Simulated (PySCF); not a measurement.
Stepwise substitution at one centre (In Cl-N(CH3)2). Gas-phase values, no solvent. One relaxed conformer stands for each flexible species; it need not be the lowest. Strings in code marks are SMILES.

Quantity: redistribution energy (mixed species minus the weighted end members), in kcal/mol.

Case: 1 of 3 Cl replaced by N(CH3)2: `C[N](C)[In]([Cl])[Cl]` (C–N–In–Cl torsion 180°). The other species in the difference include `[Cl][In]([Cl])[Cl]` (neutral, multiplicity 1). Geometry of `[In]([Cl])([N](C)C)[Cl]` (neutral, multiplicity 1, Å):

```xyz
12

C     -0.6681     0.5410     1.2043
N     -0.0722    -0.0056     0.0141
C     -0.9917    -0.6092    -0.9135
In     1.8967     0.0780    -0.3323
Cl     2.7826    -0.8266    -2.2925
Cl     3.3206     1.0767     1.2235
H     -1.2032    -0.2344     1.7883
H     -1.4034     1.3362     0.9681
H      0.0950     0.9824     1.8635
H     -0.4641    -1.0047    -1.7948
H     -1.5458    -1.4512    -0.4524
H     -1.7463     0.1174    -1.2762
```

### Question
What is the computed redistribution energy (mixed species minus the weighted end members) (B3LYP/LANL2DZ // PBE0-D3(BJ)/def2-SVP (PySCF))?

### Answer
-8.46 kcal/mol.
